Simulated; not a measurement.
All-electron atom: Pr2+ in [Xe] 4f2.75 5d0.25 (fractional occupations, a model configuration). All-electron calculation, Dirac Kohn-Sham, OLYP, spin-unpolarised, spherical densities, finite nucleus; open shells fill j = l - 1/2 first; Fermi nuclear charge, rms radius 4.8919 fm. Program: a radial shooting solver on a logarithmic mesh with Libxc functionals.

Radial electron density D(r) = 4 pi r^2 rho(r):

r (bohr),D(r) (e/bohr)
0.00431,28.35
0.004978,33.98
0.005795,40.61
0.006693,47.40
0.007729,54.45
0.008998,61.80
0.01039,68.21
0.0121,73.83
0.01397,77.52
0.01627,79.28
0.01878,78.79
0.02169,76.53
0.02526,73.16
0.02917,70.40
0.03395,69.68
0.03921,72.35
0.04565,79.05
0.05272,87.88
0.06089,96.48
0.07088,101.8
0.08186,100.6
0.0953,93.14
0.1101,83.45
0.1281,76.25
0.148,76.20
0.1709,82.00
0.1989,88.08
0.2298,86.35
0.2675,73.30
0.3089,54.84
0.3596,38.65
0.4153,32.84
0.4796,35.03
0.5584,38.64
0.6449,37.20
0.7507,29.91
0.867,21.25
1.009,14.31
1.166,10.86
1.346,9.231
1.567,7.789
1.81,5.976
2.107,3.830
2.433,2.113
2.833,0.9523
3.272,0.3935
3.778,0.1476
4.399,0.04825
5.08,0.01555
5.914,0.004213
6.83,0.001022
7.951,0.0001736

D(r) has 4 maxima, at r = 0.0169, 0.0744, 0.209, 0.581 bohr, and minima at 0.0326, 0.138, 0.422 bohr, inside which lie 2.02, 11.19, 29.06 electrons.

Timing: the run behind this needed 0.21 s (wall time) on one thread of Arm Neoverse N1. The host was shared with other jobs.
